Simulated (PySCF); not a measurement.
## How the electrostatic solvation energy scales with the dielectric constant

System: CH$_{5}$N$_{2}$S (SMILES NC([NH3+])=S), charge +1, singlet, at a GFN2-xTB geometry. Level: PBE0/6-31G in PySCF. Sums are taken with unrounded values, so a last digit can differ.

IEF-PCM at a fixed geometry gives E(solvent) - E(gas) = -78.81 kcal/mol in dimethylsulfoxide (ε = 46.826). Other solvents: tetrahydrofuran (ε = 7.4257), chloroform (ε = 4.7113), toluene (ε = 2.3741), n-hexane (ε = 1.8819).

**Question.** Estimate the other solvents by scaling with f(ε) = 1 - 1/ε (Born, for a charge).

**Answer.** f = 0.9786 for dimethylsulfoxide; each estimate is -78.81 × f(ε)/0.9786.
| solvent | f(ε) | estimate (kcal/mol) | IEF-PCM run (kcal/mol) |
|---|---|---|---|
| tetrahydrofuran | 0.8653 | -69.68 | -68.44 |
| chloroform | 0.7877 | -63.43 | -61.61 |
| toluene | 0.5788 | -46.61 | -44.11 |
| n-hexane | 0.4686 | -37.74 | -35.30 |
A sphere with this energy has the Born radius q²f/(2|ΔE|) = 2.06 Å. Cavity and dispersion terms are in neither column.
